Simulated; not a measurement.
Molecular dynamics of CH8Al2ClNSi

Input file:

```yaml
crystal:
  periodic: [false, false, false]
  atoms:
    - { symbol: C, position_ang: [-0.673173, 1.395117, 1.695795] }
    - { symbol: Al, position_ang: [0.464023, 1.147169, 0.163375] }
    - { symbol: "N", position_ang: [0.243752, -0.46668, -0.714647] }
    - { symbol: Si, position_ang: [0.791889, -2.040996, -0.155061] }
    - { symbol: Al, position_ang: [-0.676993, -0.091539, -2.11259] }
    - { symbol: Cl, position_ang: [-0.785163, 2.060372, -1.675659] }
    - { symbol: H, position_ang: [-0.268824, 0.880111, 2.588068] }
    - { symbol: H, position_ang: [-0.782894, 2.459303, 1.973947] }
    - { symbol: H, position_ang: [-1.694177, 0.999453, 1.542586] }
    - { symbol: H, position_ang: [1.824823, 1.792288, 0.041643] }
    - { symbol: H, position_ang: [0.485443, -3.070339, -1.145963] }
    - { symbol: H, position_ang: [0.145399, -2.416289, 1.103182] }
    - { symbol: H, position_ang: [2.235439, -2.04315, 0.081042] }
    - { symbol: H, position_ang: [-1.322645, -0.634018, -3.357016] }
basis:
  gaussian: { orbitals: STO-3G }
hamiltonian:
  xc: revpbe
  dispersion: d4
md:
  timestep: 0.5
  n_steps: 385
  ensemble: nvt_langevin
  temperature: 500.0
  initial_velocities: maxwell_boltzmann
  seed: 238489
  friction: 0.02
  temperature_schedule:
    - { n_steps: 96, end_temperature: 500.0 }
    - { n_steps: 288, end_temperature: 1000.0 }
scf:
  lower_state_search: "off"
```

Command:

```bash
$ dft run input.yaml --threads 1 --pin off --max-ram 2048MiB --backend cpu --events-out ev --progress --plain --runs-dir out
```

It starts from a relaxed structure.

Output, in part (step lines, the closing report, with atoms numbered from 0):

```
md step     0: t =     0.00 fs  T =   464.3 K (target 500.0 K)  F+E_penalty+E_count = -35831.09013850 eV  E_kin = 0.840190 eV  (14 SCF iters)
[... lines left out ...]
Total energy: -35830.12309759 eV, -1316.7327373066 hartree
Atom 0 at    -0.859318     1.603202     1.508089 Å, force    -2.224473     2.520474    -2.939639 eV/Å
Atom 1 at     0.531328     1.263082     0.201399 Å, force     1.432006     0.960971     0.564779 eV/Å
Atom 2 at     0.229153    -0.293876    -0.706443 Å, force    -0.400322    -1.823479     0.453079 eV/Å
Atom 3 at     0.142521    -1.870130     0.102983 Å, force     2.222093    -2.010499     0.364361 eV/Å
Atom 4 at    -1.119517     0.136477    -1.674782 Å, force     1.069392     0.801301     0.269009 eV/Å
Atom 5 at    -0.478528     2.224622    -1.609630 Å, force    -0.400284     1.111332    -0.788275 eV/Å
Atom 6 at    -1.824820     1.158629     1.042591 Å, force     1.249264     0.283667     1.179158 eV/Å
Atom 7 at    -0.665472     1.198494     2.450567 Å, force     0.159971    -1.474513     2.451596 eV/Å
Atom 8 at    -1.172113     2.707346     1.722978 Å, force     0.924076    -1.698664    -0.617700 eV/Å
Atom 9 at     2.009084     1.710644     0.198736 Å, force    -0.699457    -0.117639     0.231665 eV/Å
Atom 10 at     0.876451    -3.029359    -0.635649 Å, force    -0.696430     1.637615     0.629015 eV/Å
Atom 11 at    -1.146377    -2.484654     0.328960 Å, force    -0.699485     0.264605    -0.048754 eV/Å
Atom 12 at     0.784343    -1.799778     1.454985 Å, force    -0.345940     0.112405    -0.773341 eV/Å
Atom 13 at    -2.389495    -0.082580    -2.288041 Å, force    -1.590412    -0.567576    -0.974952 eV/Å
Dipole moment:    -0.370840    -0.415955    -0.306220 e Å
```

The steps, from the saved trajectory:

```csv
time (fs),T (K),potential energy less start (eV)
0,464,0.000
6,293,0.200
12,300,0.308
18,358,0.359
24,379,0.490
30,367,0.621
36,429,0.656
42,455,0.640
48,433,0.865
54,456,0.783
60,534,0.632
66,612,0.765
72,625,0.786
78,595,1.034
84,454,1.014
90,529,0.881
96,481,1.120
102,565,0.951
108,510,0.872
114,616,1.003
120,827,0.574
126,862,0.796
132,843,0.790
138,778,0.931
144,728,0.820
150,681,0.838
156,498,1.202
162,582,1.075
168,560,1.001
174,720,1.122
180,840,0.980
186,700,1.134
192,992,0.990
```

All steps were run. The schedule's set-point averaged 835 K over the second half and the system 708 K, so it lags behind the ramp. A run of 0.19 ps of so small a system gives no equilibrium averages. Limits of this set-up: minimal basis.

The same pairs are bonded in the first frame and the last. Pairs count as bonded within 1.25 times the sum of covalent radii (0.12 Å more for H–H).

Last frame:

```xyz
14
Properties=species:S:1:pos:R:3
C -0.859 1.603 1.508
Al 0.531 1.263 0.201
N 0.229 -0.294 -0.706
Si 0.142 -1.870 0.103
Al -1.119 0.137 -1.675
Cl -0.478 2.225 -1.610
H -1.825 1.159 1.043
H -0.665 1.198 2.451
H -1.172 2.707 1.723
H 2.009 1.711 0.199
H 0.876 -3.029 -0.636
H -1.146 -2.485 0.329
H 0.784 -1.800 1.455
H -2.389 -0.083 -2.288
```

The run took 17 min on 1 thread of Arm Neoverse V2, on a shared host, peak memory 0.078 GiB.
